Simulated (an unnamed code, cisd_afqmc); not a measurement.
Barrier from SiH4S (sulfanylsilane, SMILES [SiH3]S) to the saddle point below; geometries are wB97X-D3(BJ)/def2-SVP stationary points, and the saddle point found need not be the lowest.
```xyz
6

S     -0.2193     1.0651     0.1701
Si     0.3252    -0.8566    -0.1407
H     -1.2970    -0.4684    -0.0385
H     -1.2900    -1.4333    -0.1876
H      0.7400    -1.3880    -1.4658
H      0.8028    -1.7593     0.9396
```
Charge 0, spin multiplicity 1.

Property: barrier height (electronic, no zero-point energy), in kcal/mol. Open shells are spin-unrestricted; no spin-orbit coupling. AFQMC/CISD: phaseless, guided by CISD from CCSD amplitudes; bars are statistical, one sigma. Outlying blocks are dropped, and bars are widened where a walk drifts. Over all cases where full CI ran beside it in this data, AFQMC minus full CI had a median of +0.1 mEh and passed +0.4 mEh in a tenth of the cases. CBS(X,Y): correlation extrapolated as X^-3, Hartree-Fock from the larger set (Q,5: extrapolated as (X+1)exp(-9√X)). A bracket is a step between two methods taken in the basis named. The functionals are non-relativistic, so their misses hold any scalar relativity. '+ core + X2C': CCSD(T) terms for core correlation (cc-pwCVTZ, 1s frozen past Ne) and scalar relativity (cc-pVTZ-DK).

CCSD(T)/CBS(cc-pV(Q+d)Z,cc-pV(5+d)Z) + [AFQMC/CISD - CCSD(T)]/cc-pV(T+d)Z + core + X2C (unnamed code + cisd_afqmc) gives 53.2 ± 0.3 kcal/mol.

Q: What does PBE/def2-TZVPD (unnamed code) give here, and how do the other levels compare?

A: PBE gives 46.7 kcal/mol, 6.5 kcal/mol below it. Differences of the others: r2SCAN/def2-TZVPD (unnamed code) -4.2; B3LYP/def2-TZVPD (unnamed code) -0.4; wB97M-V/def2-TZVPD (unnamed code) 0.7; CCSD(T)/CBS(cc-pV(Q+d)Z,cc-pV(5+d)Z) + core + X2C (unnamed code) 0.2 kcal/mol. Nearer than PBE: r2SCAN/def2-TZVPD, B3LYP/def2-TZVPD, wB97M-V/def2-TZVPD, CCSD(T)/CBS(cc-pV(Q+d)Z,cc-pV(5+d)Z) + core + X2C.
